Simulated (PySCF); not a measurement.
C₆H₄Cl, charge +1, quintet, at a GFN2-xTB geometry of the parent state (a state made from the parent by changing its charge; the spin is typed, not shown lowest); SVWN5/STO-3G (PySCF).

The PySCF input:
```python
from pyscf import gto, scf, dft

mol = gto.Mole()
mol.atom = '''
    Cl    1.93825069    1.04882747    0.02645322
    C     0.45458217    0.24089651    0.00614659
    C     0.46445102   -1.19249117   -0.00999275
    C    -0.76461497   -1.66688391   -0.02461017
    C    -2.01873151   -1.25018804   -0.02933668
    C    -1.96135740    0.16892572   -0.01285265
    C    -0.78457867    0.88006295    0.00404910
    H     1.38960991   -1.74343539   -0.00926089
    H    -2.94210276   -1.79994508   -0.04250556
    H    -2.92020087    0.67064053   -0.01439491
    H    -0.81607190    1.96074060    0.01603603
'''
mol.basis = 'sto-3g'
mol.charge = 1
mol.spin = 4
mol.verbose = 4
mol.build()

mf = dft.UKS(mol)
mf.xc = 'lda,vwn'
mf.kernel()
```

What does PySCF print? Leave out banner, timings and long lists.


```
PySCF version 2.14.0

[INPUT] verbose = 4
[INPUT] num. atoms = 11
[INPUT] num. electrons = 56
[INPUT] charge = 1
[INPUT] spin (= nelec alpha-beta = 2S) = 4
[INPUT] symmetry False subgroup None
[INPUT] Mole.unit = angstrom
[INPUT] Symbol           X                Y                Z      unit          X                Y                Z       unit  Magmom
[INPUT]  1 Cl     1.938250690000   1.048827470000   0.026453220000 AA    3.662762964849   1.981996670220   0.049989340913 Bohr   0.0
[INPUT]  2 C      0.454582170000   0.240896510000   0.006146590000 AA    0.859035802410   0.455228428264   0.011615371700 Bohr   0.0
[INPUT]  3 C      0.464451020000  -1.192491170000  -0.009992750000 AA    0.877685226075  -2.253481717262  -0.018883560731 Bohr   0.0
[INPUT]  4 C     -0.764614970000  -1.666883910000  -0.024610170000 AA   -1.444912884043  -3.149954071344  -0.046506481179 Bohr   0.0
[INPUT]  5 C     -2.018731510000  -1.250188040000  -0.029336680000 AA   -3.814849672930  -2.362512999807  -0.055438290604 Bohr   0.0
[INPUT]  6 C     -1.961357400000   0.168925720000  -0.012852650000 AA   -3.706428318389   0.319223346195  -0.024287988475 Bohr   0.0
[INPUT]  7 C     -0.784578670000   0.880062950000   0.004049100000 AA   -1.482638809476   1.663077947877   0.007651690051 Bohr   0.0
[INPUT]  8 H      1.389609910000  -1.743435390000  -0.009260890000 AA    2.625982149882  -3.294615402974  -0.017500545770 Bohr   0.0
[INPUT]  9 H     -2.942102760000  -1.799945080000  -0.042505560000 AA   -5.559768446727  -3.401403240458  -0.080323867171 Bohr   0.0
[INPUT] 10 H     -2.920200870000   0.670640530000  -0.014394910000 AA   -5.518379873017   1.267326929733  -0.027202437488 Bohr   0.0
[INPUT] 11 H     -0.816071900000   1.960740600000   0.016036030000 AA   -1.542152388953   3.705262735315   0.030303704825 Bohr   0.0

nuclear repulsion = 308.471908694412
number of shells = 27
number of NR pGTOs = 129
number of NR cGTOs = 43
basis = sto-3g
ecp = {}

******** <class 'pyscf.dft.uks.UKS'> ********
method = UKS
initial guess = minao
damping factor = 0
level_shift factor = 0
DIIS = <class 'pyscf.scf.diis.CDIIS'>
diis_start_cycle = 1
diis_space = 8
diis_damp = 0
SCF conv_tol = 1e-09
SCF conv_tol_grad = None
SCF max_cycles = 50
direct_scf = True
direct_scf_tol = 1e-13
number electrons alpha = 30  beta = 26
XC library pyscf.dft.libxc version 7.1.2
    S. Lehtola, C. Steigemann, M. J. T. Oliveira, and M. A. L. Marques,  SoftwareX 7, 1–5 (2018)
XC functionals = lda,vwn
    P. A. M. Dirac,  Math. Proc. Cambridge Philos. Soc. 26, 376 (1930)
    F. Bloch,  Z. Phys. 57, 545 (1929)
    S. H. Vosko, L. Wilk, and M. Nusair,  Can. J. Phys. 58, 1200 (1980)
radial grids:
    Treutler-Ahlrichs [JCP 102, 346 (1995); DOI:10.1063/1.469408] (M4) radial grids

becke partition: Becke, JCP 88, 2547 (1988); DOI:10.1063/1.454033
pruning grids: <function nwchem_prune>
grids dens level: 3
symmetrized grids: False
atomic radii adjust function: <function treutler_atomic_radii_adjust>
small_rho_cutoff = 0
Set gradient conv threshold to 3.16228e-05
tot grids = 142824
init E= -680.609535006409

cycle= 1 E= -679.130846083265  delta_E= 1.48  |g|= 0.198  |ddm|= 3.72

cycle= 2 E= -678.49748252363  delta_E= 0.633  |g|= 0.747  |ddm|= 2.05

cycle= 3 E= -679.131441534451  delta_E= -0.634  |g|= 0.18  |ddm|= 1.81

cycle= 4 E= -679.164332385196  delta_E= -0.0329  |g|= 0.0616  |ddm|= 0.558

cycle= 5 E= -679.165847148543  delta_E= -0.00151  |g|= 0.0403  |ddm|= 0.129

cycle= 6 E= -679.166669065084  delta_E= -0.000822  |g|= 0.0283  |ddm|= 0.107

cycle= 7 E= -679.167325244514  delta_E= -0.000656  |g|= 0.00726  |ddm|= 0.056

cycle= 8 E= -679.167342217517  delta_E= -1.7e-05  |g|= 0.00672  |ddm|= 0.0462

cycle= 9 E= -679.167372789142  delta_E= -3.06e-05  |g|= 0.00165  |ddm|= 0.0184

cycle= 10 E= -679.167374063472  delta_E= -1.27e-06  |g|= 0.00103  |ddm|= 0.00387

cycle= 11 E= -679.167374771598  delta_E= -7.08e-07  |g|= 0.000293  |ddm|= 0.0018

cycle= 12 E= -679.167374807856  delta_E= -3.63e-08  |g|= 0.000175  |ddm|= 0.00118

cycle= 13 E= -679.167374839474  delta_E= -3.16e-08  |g|= 1.68e-05  |ddm|= 0.000593

cycle= 14 E= -679.167374839698  delta_E= -2.24e-10  |g|= 2.87e-06  |ddm|= 4.25e-05

Extra cycle  E= -679.167374839627  delta_E= 7.05e-11  |g|= 9.77e-06  |ddm|= 3.19e-05
converged SCF energy = -679.167374839627  <S^2> = 6.0020534  2S+1 = 5.0008213
```
